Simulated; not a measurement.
Results of a calculation; reference values are marked as such.
The nobelium ion No+, 101 electrons, occupied as [Rn] 5f13 6d1 7s1 (not the ground configuration).

Code: a radial shooting solver on a logarithmic mesh with Libxc functionals. Model: Dirac Kohn-Sham, PBEsol, spin-unpolarised, spherical densities, point nucleus; open shells fill j = l - 1/2 first.

Energy parts (Ry):
| part | energy |
|---|---|
| total | -73605.9787 |
| kinetic | 97035.4214 |
| electron-nucleus | -196438.4927 |
| Hartree | 26947.2124 |
| exchange-correlation | -1150.1199 |

Orbitals (lengths in bohr, moments of r in powers of bohr):
orbital  occ.  eigenvalue (Ry)   <1/r>       <r^4>      <r^2>
1s1/2       2        -11022.22   151.4   1.096e-07  0.0001917
2s1/2       2        -2144.699   39.21  0.00001405   0.002775
2p1/2       2        -2073.156   38.98   7.773e-06   0.001865
2p3/2       4        -1595.676   25.71  0.00001799   0.003020
3s1/2       2        -558.8116   14.01   0.0005006    0.01809
3p1/2       2        -526.6157   13.87   0.0004169    0.01608
3p3/2       4        -413.6341   10.34   0.0007654    0.02210
3d3/2       4        -365.4415   10.24   0.0004711    0.01636
3d5/2       6        -344.1355   9.620   0.0005554    0.01792
4s1/2       2        -150.9464   5.997    0.009684    0.08227
4p1/2       2        -136.0830   5.870    0.009624    0.08108
4p3/2       4        -105.1305   4.661     0.01643     0.1065
4d3/2       4        -82.40283   4.490     0.01624     0.1031
4d5/2       6        -76.98907   4.270     0.01865     0.1107
4f5/2       6        -47.02972   4.038     0.01691    0.09904
4f7/2       8        -45.50782   3.955     0.01805     0.1025
5s1/2       2        -35.56653   2.731      0.1544     0.3326
5p1/2       2        -29.38448   2.612      0.1772     0.3534
5p3/2       4        -21.20743   2.145      0.3076     0.4650
5d3/2       4        -12.34830   1.927      0.4632     0.5561
5d5/2       6        -11.14949   1.837      0.5434     0.6013
5f5/2       6         -1.37088   1.330       3.254      1.231
5f7/2       7         -1.19130   1.287       3.939      1.331
6s1/2       2         -5.49787   1.135       3.705      1.601
6p1/2       2         -3.63269   1.008       5.946      1.990
6p3/2       4         -2.35748  0.8014       13.26      2.937
6d3/2       1         -0.57670  0.4884       128.9      8.270
6d5/2       0         -0.51749  0.4511       173.8      9.610
7s1/2       1         -0.78809  0.3844       216.3      11.98

The highest occupied level is 6d3/2 at -7.846 eV. Summed over all electrons, <r^2> = 68.54 bohr^2, which gives a Langevin (diamagnetic) susceptibility term of -54.3 x 10^-6 cm^3/mol.

Cost: the run behind this took 0.24 s of wall time on one thread (processor not recorded).
